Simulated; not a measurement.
Reactions of CH$_{6}$FGeNO (`[NH2][GeH]([OH])[CH2]F`).

Gas-phase electronic energies from the program, PBE0-D4/def2-TZVP geometries. CCSD(T)/CBS is the MP2 limit (def2-TZVPP, def2-QZVPP) plus CCSD(T) − MP2 in def2-TZVPP, frozen cores. This one scheme is used for every species. Functionals use def2-TZVPP. B3LYP here is the variant with VWN-RPA as its local correlation; programs differ in this. def2 core potentials past Kr. For Ge, I outer-core shells are correlated without core-valence functions, which leaves a few kJ/mol of doubt a bond. Scalar relativity is left out up to krypton. One conformer a species, not always the lowest.

```json
{"reaction": "`[NH2][GeH]([OH])[CH2]F` + `[SiH3]O[SiH2]S` → `[OH][GeH]([SH])[CH2]F` + `N[SiH2]O[SiH3]`", "ωB97X-V (kcal/mol)": "-8.6", "PBE-D4 (kcal/mol)": "-8.8", "B3LYP-D4 (kcal/mol)": "-9.7", "CCSD(T)/CBS(def2) (kcal/mol)": "-8.4"}
{"reaction": "`[NH2][GeH]([OH])[CH2]F` + `F[SiH3]` → `FC[SiH2]F` + `[NH2][GeH2][OH]`", "ωB97X-V (kcal/mol)": "0.4", "PBE-D4 (kcal/mol)": "-0.1", "B3LYP-D4 (kcal/mol)": "0.3", "CCSD(T)/CBS(def2) (kcal/mol)": "0.7"}
{"reaction": "`[NH2][GeH]([OH])[CH2]F` + `[CH3][AlH][I]` → `[CH3][GeH]([NH2])[OH]` + `F[CH2][AlH][I]`", "ωB97X-V (kcal/mol)": "2.3", "PBE-D4 (kcal/mol)": "2.1", "B3LYP-D4 (kcal/mol)": "2.0", "CCSD(T)/CBS(def2) (kcal/mol)": "1.9"}
{"reaction": "`[NH2][GeH]([OH])[CH2]F` + `O=C[SiH](O)S` → `[NH2][GeH]([OH])[SH]` + `O=C[SiH](O)CF`", "ωB97X-V (kcal/mol)": "1.2", "PBE-D4 (kcal/mol)": "1.4", "B3LYP-D4 (kcal/mol)": "0.9", "CCSD(T)/CBS(def2) (kcal/mol)": "1.7"}
{"reaction": "`[NH2][GeH]([OH])[CH2]F` + `C=CCO` → `C=CCOCF` + `[NH2][GeH2][OH]`", "ωB97X-V (kcal/mol)": "3.1", "PBE-D4 (kcal/mol)": "4.3", "B3LYP-D4 (kcal/mol)": "3.8", "CCSD(T)/CBS(def2) (kcal/mol)": "4.7"}
{"reaction": "`[NH2][GeH]([OH])[CH2]F` + `[OH][GeH]([F])[SH]` → `[NH2][GeH]([OH])[F]` + `[OH][GeH]([SH])[CH2]F`", "ωB97X-V (kcal/mol)": "-2.9", "PBE-D4 (kcal/mol)": "-2.8", "B3LYP-D4 (kcal/mol)": "-3.0", "CCSD(T)/CBS(def2) (kcal/mol)": "-2.9"}
{"reaction": "`[NH2][GeH]([OH])[CH2]F` + `C[O][Ge][OH]` → `[OH][GeH]([OH])[CH2]F` + `C[O][Ge][NH2]`", "ωB97X-V (kcal/mol)": "0.5", "PBE-D4 (kcal/mol)": "0.5", "B3LYP-D4 (kcal/mol)": "0.5", "CCSD(T)/CBS(def2) (kcal/mol)": "0.5"}
```

Largest T1 diagnostic: 0.015, for `C[O][Ge][OH]`.

Wall times of runs on species here (5 to 13 atoms): PBE-D4/def2-TZVPP single point (20 runs), 0.65 to 3.4 s each on 2 to 4 threads; B3LYP-D4/def2-TZVPP single point (20 runs), 0.85 to 6.5 s each on 2 to 4 threads; wB97X-V/def2-TZVPP single point (20 runs), 2 to 14 s each on 2 to 4 threads; MP2/def2-QZVPP single point (18 runs), 10 to 34 s each on 2 to 4 threads; PBE0-D4/def2-TZVP relaxation (20 runs), 2.8 s to 5.1 min each on 2 to 4 threads; CCSD(T)/def2-TZVPP single point (20 runs), 1.4 s to 7.5 min each on 2 to 4 threads, plus one NVIDIA H100 GPU for one of the runs. They ran on various AMD EPYC, Arm Neoverse and Intel Xeon processors (where recorded). Some hosts and some GPUs were shared with other jobs. The program was a development build.
